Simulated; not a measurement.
Reactions of `CS[SiH2][SiH3]`.

Calculated with an electronic-structure code (gas phase, PBE0-D4/def2-TZVP geometries, no zero-point term in ΔE). CCSD(T)/CBS adds triple-zeta CCSD(T) − MP2 to the extrapolated MP2 energy (def2 sets, frozen cores). This one scheme is used for every species. DFT in def2-TZVPP. Elements past krypton have def2 core potentials. For Te outer-core shells are correlated without core-valence functions, which leaves a few kJ/mol of doubt a bond. One conformer a species, not always the lowest.

```
                                                                     reaction  r2SCAN-D4 (kcal/mol)  B2PLYP (kcal/mol)  ωB97M-V (kcal/mol)  HF/CBS(def2) (kcal/mol)
              `CS[SiH2][SiH3]` + `CS[SiH2]S` → `CS[SiH2][SiH2]S` + `CS[SiH3]`                   1.7                2.5                 1.7                      4.3
                                     `CS[SiH2][SiH3]` → `CS[SiH3]` + `[SiH2]`                  63.0               55.5                55.1                     50.5
`CS[SiH2][SiH3]` + `N[SiH]1C[SiH2]1` → `N[Si@@H]1C[Si@H]1[SiH3]` + `CS[SiH3]`                  -3.1               -2.7                -2.4                     -2.1
        `CS[SiH2][SiH3]` + `CC1C[SiH2]1` → `CC1([SiH3])C[SiH2]1` + `CS[SiH3]`                   0.0               -0.9                -2.3                     -1.2
  `CS[SiH2][SiH3]` + `N[SiH2][SiH2]Cl` → `[SiH3]N[SiH2][SiH2]Cl` + `CS[SiH3]`                 -10.3              -11.9               -12.9                    -15.1
             `CS[SiH2][SiH3]` + `OB(O)[TeH]` → `C[Te]B(O)O` + `[SiH3][SiH2]S`                  -4.6               -5.6                -5.0                     -5.0
                  `CS[SiH2][SiH3]` + `OC(O)CF` → `OC(O)[SiH2][SiH3]` + `CSCF`                  24.2               24.2                24.1                     27.8
                      `CS[SiH2][SiH3]` + `O[SiH3]` → `CS[SiH2]O[SiH3]` + SiH₄                 -26.9              -29.0               -29.2                    -33.8
                               `CS[SiH2][SiH3]` + CH₃OH → `CO[SiH2]SC` + SiH₄                 -23.7              -25.8               -25.8                    -29.0
                            `CS[SiH2][SiH3]` + HCl → `[SiH3][SiH2]Cl` + CH₃SH                  -7.9               -9.1                -8.7                    -12.3
```

(1) Give the CCSD(T)/CBS values in the same order. (Best estimate.)

Largest T1 diagnostic: 0.014, for `[SiH2]`.

Answers

(1) The program gave: 1.6, 57.3, -2.7, -1.8, -12.0, -6.3, 25.0, -28.3, -24.4, -7.9 kcal/mol.

Wall-clock times of runs on species here (2 to 15 atoms): PBE0-D4/def2-TZVPP single point (25 runs), 0.2 to 12 s each on 2 to 4 threads, plus one NVIDIA H100 GPU for one of the runs; B97M-V/def2-TZVPP single point (19 runs), 0.65 to 17 s each on 2 to 4 threads, plus one NVIDIA H100 GPU for one of the runs; PBE0-D4/def2-TZVP relaxation (25 runs), 0.65 s to 3.6 min each on 2 to 4 threads, plus one NVIDIA H100 GPU for one of the runs; CCSD(T)/def2-TZVPP single point (25 runs), 0.25 s to 15 min each on 2 to 4 threads, plus one NVIDIA H100 GPU for one of the runs. They ran on various AMD EPYC, Arm Neoverse and Intel Xeon processors (where recorded). Some hosts and some GPUs were shared with other jobs. The program was a development build.
